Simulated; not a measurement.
The bismuth ion Bi3+, 80 electrons, occupied as [Hg]. All-electron calculation, Dirac Kohn-Sham, PBEsol, spin-unpolarised, spherical densities, point nucleus. Program: a radial shooting solver on a logarithmic mesh with Libxc functionals.

Normalised radial functions P(r) = r R(r) (large component), r in bohr:

r           5p1/2    5p3/2
0.001966   0.0262   0.0064
0.002644   0.0362   0.0109
0.003526   0.0501   0.0181
0.004741   0.0705   0.0302
0.006374   0.0992   0.0496
0.00857    0.1387   0.0792
0.01143    0.1885   0.1210
0.01537    0.2490   0.1783
0.02066    0.3086   0.2456
0.02756    0.3430   0.3045
0.03705    0.3153   0.3239
0.04981    0.1796   0.2518
0.06697   -0.0750   0.0515
0.08932   -0.3572  -0.2302
0.1201    -0.4809  -0.4434
0.1615    -0.2278  -0.3399
0.2171     0.3322   0.1370
0.2895     0.6985   0.6048
0.3893     0.3843   0.5295
0.5233    -0.4931  -0.2040
0.7036    -1.1822  -0.9894
0.9385    -1.1757  -1.1894
1.262     -0.6954  -0.8247
1.696     -0.2525  -0.3558
2.263     -0.0559  -0.0965
3.042     -0.0061  -0.0136
4.09      -0.0003  -0.0009
5.499     0.0000  0.0000

5p1/2: eigenvalue -141.98 eV, 3 radial nodes at r = 0.0620, 0.184, 0.448 bohr, <r> = 0.885 bohr, 90 % of the charge inside 1.27 bohr. 5p3/2: eigenvalue -117.22 eV, 3 radial nodes at r = 0.0709, 0.202, 0.489 bohr, <r> = 0.974 bohr, 90 % of the charge inside 1.40 bohr.

Time and hardware: the run behind this needed 0.23 s of wall time on one thread (processor not recorded).
